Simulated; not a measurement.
Results of a calculation; reference values are marked as such.
Problem. Coulomb parameter of the 5f shell of neutral berkelium in the model configuration [Rn] 5f7 6d2 7s2, as a second difference U = [E(n + 0.25) + E(n - 0.25) - 2 E(n)] / (0.25)^2 with all orbitals relaxed. "Bare": the charge of the atom changes with n. "Screened": the 6d shell takes up the change at fixed total charge, which measures U(5f,5f) + U(6d,6d) - 2 U(5f,6d). Level of theory: scalar-relativistic Kohn-Sham, SCAN, spin-unpolarised, spherical densities, finite nucleus; meta-GGA in the generalised Kohn-Sham scheme; Fermi nuclear charge, rms radius 5.82 fm (estimated from 0.836 A^(1/3) + 0.57 fm) (a radial shooting solver on a logarithmic mesh with Libxc functionals). Estimate both.

Solution. U(bare) = 11.209 eV, U(screened by 6d) = 3.102 eV, against the Slater integral F0(5f,5f) = 21.758 eV with frozen orbitals. The step up makes a negative ion, whose loosely bound charge lowers the bare value.

Timing: 5 timed runs behind this took 0.22 s of wall time each, on one thread (processor not recorded).
